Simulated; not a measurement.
Values are calculated unless marked as measured or tabulated.
Valence configurations of Pa I (all share [Rn]). Level of theory: scalar-relativistic Kohn-Sham, PBE, spin-unpolarised, spherical densities, finite nucleus; Fermi nuclear charge, rms radius 5.6995 fm (a radial shooting solver on a logarithmic mesh with Libxc functionals). Energies are relative to 5f2 6d1 7s2; eigenvalues in eV.

| valence | E (eV) | e(5f) | e(6d) | e(7p) | e(7s) |
|---|---|---|---|---|---|
| 5f2 6d1 7s2 | 0.000 | -2.362 | -2.371 | - | -4.156 |
| 5f3 7s2 | 0.792 | -0.246 | - | - | -3.836 |
| 5f1 6d2 7s2 | 1.026 | -5.143 | -3.120 | - | -4.499 |
| 5f2 7s2 7p1 | 1.602 | -4.666 | - | -1.960 | -5.363 |
| 5f2 6d1 7s1 7p1 | 3.082 | -3.670 | -3.395 | -1.791 | -4.966 |
| 5f1 6d1 7s2 7p1 | 3.369 | -7.650 | -4.860 | -2.053 | -5.762 |
| 5f3 7s1 7p1 | 3.607 | -1.395 | - | -1.705 | -4.602 |
| 5f2 6d2 7p1 | 4.728 | -2.817 | -2.898 | -1.656 | - |
| 5f0.5 6d1 7s2 7p1.5 | 6.812 | -10.540 | -6.176 | -2.460 | -6.536 |

NIST lists [Rn] 5f2 6d1 7s2 as the ground configuration; this level of theory agrees among the configurations tried. The energies are those of spherical spin-averaged densities, not of single terms. No valid solution was reached for [Rn] 5f3 6d1 7s1.

Run times: 10 timed runs behind this (1 unconverged or failed) lasted 0.17 to 1.9 s of wall time each (median 0.18 s), on one thread (processor not recorded).
